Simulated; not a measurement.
Al3+, configuration 1s1 2s2 2p6 3d1 (not the ground configuration). Calculated with a radial shooting solver on a logarithmic mesh with Libxc functionals: scalar-relativistic Kohn-Sham, r2SCAN, spin-polarised, spherical densities, finite nucleus; open shells are filled with parallel spins first; meta-GGA in the generalised Kohn-Sham scheme; Fermi nuclear charge, rms radius 3.061 fm.

Radial electron density D(r) = 4 pi r^2 rho(r):

r (bohr)  D(r) (e/bohr)  spin D(r)
0.007075         0.4248      0.368
0.009067         0.6609      0.573
0.01153          0.9997      0.867
0.01477           1.505       1.31
0.01878           2.187       1.90
0.02406           3.124       2.71
0.03059           4.253       3.69
0.0392            5.577       4.83
0.04983           6.844       5.91
0.06335           7.835       6.72
0.08118           8.275       6.95
0.1032            8.022       6.37
0.1322            7.380       4.99
0.1681            7.175       3.29
0.2154            8.293       1.74
0.2739            10.73      0.767
0.3509            13.30      0.282
0.4461            13.85     0.0769
0.5717            11.44    -0.0230
0.7268            7.288    -0.0296
0.9314            3.354     0.0543
1.184             1.219      0.187
1.517            0.5188      0.330
1.929            0.4390      0.419
2.472            0.3987      0.398
3.142            0.2615      0.262
4.026            0.1024      0.102
5.119           0.02198     0.0220
6.559          0.001972    0.00197

D(r) has 2 maxima, at r = 0.0831, 0.415 bohr, and minima at 0.158 bohr, inside which lie 1.00 electrons.

Time and hardware: the run behind this needed 0.73 s of wall time on one thread (processor not recorded).
